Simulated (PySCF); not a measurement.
C7H9O2 (doublet state).
Cartesian coordinates in Å at the GFN2-xTB level; atoms count from 1:
```xyz
18
C7H9O2 angstrom
C     -1.6760    1.6343   -0.9736
C     -0.6958    1.4454   -0.1742
C      0.1253    0.1149   -0.0055
C     -0.3711   -0.9714   -0.9466
C      0.0373   -0.2286    1.4498
C     -0.6630   -1.2180    1.9772
C      1.5412    0.5595   -0.3188
O      2.2082    1.2624    0.3971
O      1.9842    0.1283   -1.5061
H     -2.2709    1.1611   -1.7155
H     -0.3219    2.2141    0.4898
H      0.1982   -1.8847   -0.7898
H     -0.2483   -0.6583   -1.9794
H     -1.4237   -1.1700   -0.7649
H      0.6094    0.4347    2.0855
H     -0.6700   -1.3840    3.0407
H     -1.2513   -1.9001    1.3888
H      2.8793    0.4669   -1.6662
```

The hyperfine couplings belong to this conformer and change with its torsions.

The species is `[H]/[C]=C\[C@](C)(C=C)C(=O)O` [radical].

Computed with UKS B3LYP, pcH-1 on C H O, non-relativistic, mean-field spin-orbit, GIAO in PySCF. Geometry: GFN2-xTB, one conformer, isolated molecule. Couplings are sensitive to structure, and on GFN2-xTB geometries they can be far from those on DFT ones. No stability test was run, so a lower SCF solution isn't excluded.

Match the computed a_iso(13C) values +283.1, +72.2, -14.3, -7.6, -5.1, +2.7, +0.6 MHz with the sites C1; C2; C3; C4; C5; C6; C7.

```csv
site,a_iso (MHz),ρ(0) (bohr⁻³),position,distance from C1 (Å),spin population,largest |T| (MHz)
C1,+283.1,+0.2518,largest spin population,0.00,+1.01,140.4
C2,-14.3,-0.0128,1 bond from C1,1.28,-0.17,16.7
C3,+72.2,+0.0642,2 bonds from C1,2.55,+0.10,19.6
C4,+0.6,+0.0005,3 bonds from C1,2.91,0.00,1.2
C5,-7.6,-0.0068,3 bonds from C1,3.50,-0.02,2.3
C6,+2.7,+0.0024,4 bonds from C1,4.23,+0.03,4.6
C7,-5.1,-0.0045,3 bonds from C1,3.45,0.00,1.2
```

ρ(0) is the spin density at the nucleus and T the dipolar tensor; entries for several nuclei are means. The largest Mulliken spin populations are on C1 (+1.01), C2 (-0.17) and C3 (+0.10). No atom but C1 exceeds +0.15.

Means are taken over nuclei equivalent by connectivity, which assumes that they swap fast.

The PySCF run behind this (18 atoms in its input) needed 4 min of wall time on one thread of Intel Xeon at 2.5 GHz, with a peak memory of 1.1 GiB. The host was shared with other jobs.
